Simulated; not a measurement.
The silver ion Ag+, configuration [Kr] 4d10. Method: Dirac Kohn-Sham, LDA (Slater exchange, Perdew-Wang correlation), spin-unpolarised, spherical densities, point nucleus; computed with a radial shooting solver on a logarithmic mesh with Libxc functionals.

Spin-orbit splittings of the eigenvalues, e(l+1/2) - e(l-1/2), with zeta = 2 splitting/(2l+1) and mean radii in bohr:

2p: occ. 6; splitting (eV) 175.1; zeta (eV) 116.7; <r> j=l-1/2 0.1142; <r> j=l+1/2 0.1192
3p: occ. 6; splitting (eV) 30.90; zeta (eV) 20.60; <r> j=l-1/2 0.3605; <r> j=l+1/2 0.3714
3d: occ. 10; splitting (eV) 6.229; zeta (eV) 2.491; <r> j=l-1/2 0.3440; <r> j=l+1/2 0.3475
4p: occ. 6; splitting (eV) 5.149; zeta (eV) 3.433; <r> j=l-1/2 0.9791; <r> j=l+1/2 1.012
4d: occ. 10; splitting (eV) 0.5716; zeta (eV) 0.2286; <r> j=l-1/2 1.376; <r> j=l+1/2 1.399

Time and hardware: the calculation behind this took 0.18 s on one thread (processor not recorded).
